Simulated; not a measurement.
A geometry optimisation was started from the structure below. C2H4FSi (charge -1), drawn as C/C=[Si-]\F.

```xyz
8

C      0.1762    -0.7142    -0.3757
Si     1.7491    -0.6272     0.1963
F      2.2327     0.6778     1.1488
C     -0.8186     0.3551    -0.0545
H     -0.1182    -1.5609    -0.9873
H     -0.4675     1.3327    -0.4473
H     -0.9600     0.4263     1.0447
H     -1.7937     0.1104    -0.5250
```
Charge -1, spin multiplicity 1.

Q: Does this structure survive relaxation with B3LYP (VWN5)-D3(BJ)/def2-TZVPD, restricted, and what comes out?

A: After 8 energy evaluations the energy has fallen by 11.7 kcal/mol and the intended bonds are there. The end point (Cs): first-order saddle, 181i cm⁻¹. The lowest imaginary mode moves mainly H7, H6, H8. The symmetry of the start probably held the run here.
Displaced along the imaginary mode, the structure relaxes by a further 1.77 kcal/mol and now the bonds are those of the previous point (now against before: another conformation, H–C–C–Si torsions 0/120° against 60/180°). The end point (Cs): minimum.

Final geometry:
```xyz
8

C      0.1992    -0.7403    -0.2001
Si     1.9317    -0.7242     0.0892
F      2.2422     0.8533     0.6491
C     -0.8359     0.3424    -0.0205
H     -0.1929    -1.6926    -0.5713
H     -0.3719     1.2625     0.3483
H     -1.6260     0.0730     0.7001
H     -1.3597     0.6020    -0.9555
```

Bonds are judged by distance (1.2 times the sum of covalent radii, 1.32 for bridging hydrogen, 1.5 where pieces are held stiffly; atoms across a flat four-ring of two O, N, S or halogen bridges, and doubly bridged s-block atoms, are not joined).
